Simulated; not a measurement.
The numbers below are computed, except where a source is named.
All-electron atom: Xe V in [Kr] 4d10 5s2 5p2. Level of theory: scalar-relativistic Kohn-Sham, r2SCAN, spin-unpolarised, spherical densities, finite nucleus; meta-GGA in the generalised Kohn-Sham scheme; Fermi nuclear charge, rms radius 4.7859 fm (a radial shooting solver on a logarithmic mesh with Libxc functionals).

Unscreened Slater integrals over Kohn-Sham orbitals (cm^-1).

| integral | value |
|---|---|
| F0(5p,5p) | 101850 |
| F2(5p,5p) | 55784 |
| F0(5p,5s) | 107510 |
| G1(5p,5s) | 72945 |
| F0(5p,4d) | 125690 |
| F2(5p,4d) | 37534 |
| G1(5p,4d) | 11622 |
| G3(5p,4d) | 11077 |
| F0(5p,4p) | 127700 |
| F2(5p,4p) | 33226 |
| G0(5p,4p) | 6660.0 |
| G2(5p,4p) | 8644.0 |
| F0(5s,5s) | 114690 |
| F0(5s,4d) | 139130 |
| G2(5s,4d) | 17085 |
| F0(5s,4p) | 141730 |
| G1(5s,4p) | 10658 |
| F0(4d,4d) | 227590 |
| F2(4d,4d) | 115820 |
| F4(4d,4d) | 77138 |
| F0(4d,4p) | 241380 |
| F2(4d,4p) | 123490 |
| G1(4d,4p) | 157170 |
| G3(4d,4p) | 97771 |
| F0(4p,4p) | 258120 |
| F2(4p,4p) | 135900 |

Derived for the open shells (J is the average intra-shell exchange parameter used in DFT+U). 5p: J = F2/5 = 11160 cm^-1.

Cost: the calculation behind this took 0.09 s of wall time on one thread (processor not recorded).
